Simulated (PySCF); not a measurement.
What settings do to a single point of Yb(OH)3

The sound run of Yb(OH)3 (singlet in the valence; each metal's 4f electrons, 13 of them, lie in its core potential, out of spins and levels) uses PySCF 2.14.0, RKS PBE, Yb lcecp-1-SVP with ECP59, O def2-SVP, H def2-SVP; non-relativistic Hamiltonian with scalar-relativistic core potentials where named; density fitting; no spin-orbit coupling, grid (50, 194), threshold 1e-8 Eh and 55 cycles, at the relaxed geometry:

```xyz
7

Yb    0.0000    0.0000    0.1380
O     2.0096    0.0000    0.1437
H     2.9745    0.0000    0.1493
O    -1.0048    1.7404    0.1437
H    -1.4873    2.5760    0.1493
O    -1.0048   -1.7404    0.1437
H    -1.4872   -2.5760    0.1493
```

There Yb1 has a Mulliken charge of 0.83 e and the dipole about the centre of mass is 0.01 D. Each run below changes one thing and starts from free metal ions and neutral atoms unless it says otherwise; with 55 cycles, smearing, a level shift and second-order steps follow where DIIS fails, and their cycles count. Energy shifts count from the sound run. On f atoms grids over 110 angular points are at least (60, 302).

```
                                 change    outcome  cycles  energy shift (eV)  largest force component (eV/Å)  charge on Yb1 (e)  dipole about the centre of mass (D)
                 all coordinates × 1.12  converged       8               2.34                            4.13               0.97                                 0.02
                       threshold 0.0001  converged       6             0.0000                            0.00               0.83                                 0.01
O4 put 1.1 Å from Yb1, limit 100 cycles  converged      16              36.96                          126.27               0.00                                 1.04
```

**Question.** How does the run with this change end: start from a density of up to 30 smeared cycles (not counted)?

**Answer.** outcome converged, cycles 8, energy shift (eV) 0.0000, largest force component (eV/Å) 0.00, charge on Yb1 (e) 0.83, dipole about the centre of mass (D) 0.01.

Unsound on purpose, so not properties of the compound: O4 put 1.1 Å from Yb1, limit 100 cycles.

Forces carry noise of the integration grid, about 0.01 to 0.03 eV/Å.

An lcecp potential fixes the number of 4f electrons, so in runs with it no electron can move into or out of that shell.

Run times: 6 timed runs behind this (inputs of 7 atoms) took 4.9 to 85 s of wall time each (median 6.6 s), on 2 threads of Arm Neoverse N1. The hosts were shared, so the times are rough.
